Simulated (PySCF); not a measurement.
# How methods differ on the ionisation energy of Am³⁺

Am³⁺ [Rn] 5f6 [5f5/2^6, M_J = 0] → Am⁴⁺ [Rn] 5f5 [5f5/2^5, M_J = 5/2], as a difference of total energies. Calculation: PySCF 2.14, in dyall-v2z; the two-component X2C-1e Hamiltonian. Correlated levels: [Kr] 4d10 4f14 frozen; the 180 highest virtual spinors dropped. "Screened" scales the spin-orbit matrix elements by Boettger's factors to mimic the two-electron term; Breit and QED terms are absent.

```json
{"method": "GHF (spin-free)", "ionisation energy (eV)": "35.436"}
{"method": "GMP2 (spin-free)", "ionisation energy (eV)": "37.136"}
{"method": "GHF (screened spin-orbit)", "ionisation energy (eV)": "34.758"}
{"method": "GMP2 (screened spin-orbit)", "ionisation energy (eV)": "36.496"}
```

Problem. How much does correlation contribute at GMP2 (screened spin-orbit)?

Solution. 36.496 − (34.758) = 1.738 eV, measured against GHF (screened spin-orbit).

The spin-free rows relax to the high-spin LS determinant and lack the spin-orbit shift.

The labels give the starting determinants; with spin-orbit coupling the two ends relaxed to ⟨J²⟩ = 4.02, ⟨L²⟩ = 10.97, ⟨S²⟩ = 10.94 and ⟨J²⟩ = 11.61, ⟨L²⟩ = 28.34, ⟨S²⟩ = 8.17.

The determinant of Am³⁺ and of Am⁴⁺ mixes levels of different J (the jj label is only the starting occupation), so the difference between spin-free and spin-orbit rows is not the physical spin-orbit shift.

For comparison: 36.8 ± 0.4 eV (semi-empirical (NIST evaluation); NIST Atomic Spectra Database, ionization energies).
